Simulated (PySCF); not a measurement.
## Heteronuclear NMR

Geometry:
| atom | x (Å) | y (Å) | z (Å) |
| --- | --- | --- | --- |
| C1 | -2.582 | 0.657 | 0.226 |
| O2 | -1.973 | -0.478 | -0.334 |
| C3 | -0.638 | -0.524 | -0.296 |
| C4 | 0.117 | -1.575 | -0.777 |
| O5 | 1.421 | -1.327 | -0.599 |
| C6 | 1.535 | -0.128 | -0.003 |
| C7 | 2.832 | 0.432 | 0.333 |
| O8 | 3.003 | 1.480 | 0.868 |
| Br9 | 4.339 | -0.701 | -0.172 |
| C10 | 0.291 | 0.423 | 0.213 |
| H11 | -3.665 | 0.517 | 0.128 |
| H12 | -2.329 | 0.767 | 1.295 |
| H13 | -2.289 | 1.579 | -0.308 |
| H14 | -0.156 | -2.514 | -1.249 |
| H15 | 0.107 | 1.389 | 0.677 |

Fast rotation and ring inversion assumed for equivalent nuclei, no solvent model, single conformer, non-relativistic Hamiltonian. σ from GIAO-PBE0/pcSseg-1; geometry: PBE0-D3(BJ)/def2-SVP; PySCF.

Problem. Predict the ¹⁷O NMR data.

Solution. 
```csv
atoms,environment,σ (ppm),δ (ppm)
O8,carbonyl oxygen,-234.4,473.1
O5,aromatic ring oxygen,39.7,228.7
O2,ether oxygen,268.4,24.7
```

Shieldings were converted by a linear fit to measured shifts: ¹⁷O: δ = 264.06 − 0.892σ (rms 13.4 ppm, 147 shifts, 14.2 ppm with the 1 outlier that the fit left out vs liquid water, solution or neat liquid). Occasional misses reach two or three times the rms, and more in compound classes unlike the fitted ones.

On a 500 MHz spectrometer ¹⁷O resonates near 67.8 MHz, so 1 ppm is 67.8 Hz.

Relativistic effects, spin–orbit coupling among them, are left out; they matter for Br and for the light atoms bonded to it.

The PBE0/pcSseg-1 NMR shielding run behind this (15 atoms in its input) took 33 s of wall time on one thread of AMD EPYC 9R14, with a peak memory of 1 GiB. The host was shared with other jobs, which can slow a run.
